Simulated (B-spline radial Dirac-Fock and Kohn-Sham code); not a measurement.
**EELS cross sections of the Hs N3 (4p3/2) edge**

System: the free hassium atom, [Rn] 5f14 6d6 7s2 (predicted ground configuration). Level of theory: the first Born approximation with generalised oscillator strengths from a Dirac-Hartree-Slater potential (longitudinal and transverse terms; continuum final states only, so no white lines or fine structure); an atomic code on a B-spline grid. The edge is taken at 1778.3 eV (orbital energy of the model).

Edge shape dσ/dE in barn per eV:

```csv
E − edge (eV),"60 kV, 50 mrad","80 kV, 50 mrad","200 kV, 100 mrad"
1,1.25,1.20,1.14
3,1.31,1.26,1.18
6,1.38,1.32,1.23
10,1.46,1.40,1.29
15,1.55,1.48,1.37
20,1.60,1.54,1.43
30,1.63,1.56,1.45
40,1.61,1.55,1.45
50,1.59,1.53,1.46
65,1.56,1.51,1.49
80,1.55,1.50,1.57
100,1.53,1.49,1.67
125,1.48,1.45,1.71
150,1.43,1.40,1.68
200,1.33,1.30,1.59
250,1.23,1.21,1.49
300,1.14,1.13,1.41
```

For the first setting the maximum lies 30 eV above the edge. The intensity 300 eV above the edge is 70 % of the maximum.

Values without a named source are computed, but for edge energies of neutral atoms, which are taken from tables.
